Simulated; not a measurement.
Reactions of CH₇NOSi₂ (`N=C([SiH3])O[SiH3]`).

Computed with an electronic-structure code on PBE0-D4/def2-TZVP structures; ΔE is electronic, products minus reactants. CCSD(T)/CBS is the MP2 limit (def2-TZVPP, def2-QZVPP) plus CCSD(T) − MP2 in def2-TZVPP, frozen cores. This one scheme is used for every species. Functionals use def2-TZVPP. def2 core potentials past Kr. For Cd, Ge outer-core shells are correlated without core-valence functions, which leaves a few kJ/mol of doubt a bond. Scalar relativity is left out up to krypton. Each species was taken in one conformer, which may not be the lowest.

```csv
reaction,CCSD(T)/CBS(def2) (kcal/mol)
`N=C([SiH3])O[SiH3]` + NH₃ → `N=C(N)O[SiH3]` + SiH₄,3.2
`N=C([SiH3])O[SiH3]` + `[CH3][Ge][OH]` → `[CH3][Ge][O][SiH3]` + `N=C(O)[SiH3]`,?
`N=C([SiH3])O[SiH3]` + `CN[SiH2]F` → `CN([SiH3])[SiH2]F` + `N=C(O)[SiH3]`,7.6
`N=C([SiH3])O[SiH3]` + `[NH2][Cd][OH]` → `[NH2][Cd][O][SiH3]` + `N=C(O)[SiH3]`,-6.1
```

(1) Fill in the missing values. (Estimate.)

Largest T1 diagnostic: 0.016, for `[NH2][Cd][OH]`.

## Answers

(1) Computed: `N=C([SiH3])O[SiH3]` + `[CH3][Ge][OH]` → `[CH3][Ge][O][SiH3]` + `N=C(O)[SiH3]`: -3.8 kcal/mol.

Wall times of runs on species here (4 to 13 atoms): PBE0-D4/def2-TZVPP single point (11 runs), 0.45 to 6.5 s each; PBE0-D4/def2-TZVP vibrational analysis (9 runs), 7.5 s to 7.9 min each. They ran on 2 to 4 threads of various AMD EPYC, Arm Neoverse and Intel Xeon processors (where recorded). Some hosts were shared with other jobs. The program was a development build.
